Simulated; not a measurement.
The numbers below are computed, except where a source is named.
Species: O4+. Configuration: [He] 2s1.75 3s0.25 (fractional occupations, a model configuration). Code: a radial shooting solver on a logarithmic mesh with Libxc functionals. Model: Dirac Kohn-Sham, BLYP, spin-unpolarised, spherical densities, point nucleus.

Unscreened Slater integrals over Kohn-Sham orbitals (cm^-1). Large and small components are both included. Empty in this configuration: 2p1/2.

integral,value
"F0(3s1/2,3s1/2)",84015
"F0(3s1/2,2s1/2)",107990
"G0(3s1/2,2s1/2)",8793.3
"F0(3s1/2,1s1/2)",124930
"G0(3s1/2,1s1/2)",5599.0
"F0(3s1/2,2p1/2)",109590
"G1(3s1/2,2p1/2)",11191
"F0(2s1/2,2s1/2)",214670
"F0(2s1/2,1s1/2)",300960
"G0(2s1/2,1s1/2)",26892
"F0(2s1/2,2p1/2)",223810
"G1(2s1/2,2p1/2)",133000
"F0(1s1/2,1s1/2)",1041300
"F0(1s1/2,2p1/2)",326270
"G1(1s1/2,2p1/2)",48512
"F0(2p1/2,2p1/2)",237630

The run behind this took 0.05 s of wall time on one thread (processor not recorded).
